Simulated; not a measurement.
The numbers below are computed, except where a source is named.
Problem. Coulomb parameter of the 4f shell of neutral cerium in the model configuration [Xe] 4f1 5d1 6s2, as a second difference U = [E(n + 0.25) + E(n - 0.25) - 2 E(n)] / (0.25)^2 with all orbitals relaxed. "Bare": the charge of the atom changes with n. "Screened": the 5d shell takes up the change at fixed total charge, which measures U(4f,4f) + U(5d,5d) - 2 U(4f,5d). Level of theory: Dirac Kohn-Sham, PBE, spin-unpolarised, spherical densities, point nucleus; open shells are shared between the two j in proportion to 2j + 1 (a radial shooting solver on a logarithmic mesh with Libxc functionals). Estimate both.

Solution. U(bare) = 12.627 eV, U(screened by 5d) = 4.534 eV, against the Slater integral F0(4f,4f) = 23.024 eV with frozen orbitals. The step up makes a negative ion, whose loosely bound charge lowers the bare value.

Timing: 5 timed runs behind this took 0.19 to 0.22 s of wall time each (median 0.2 s), on one thread (processor not recorded).
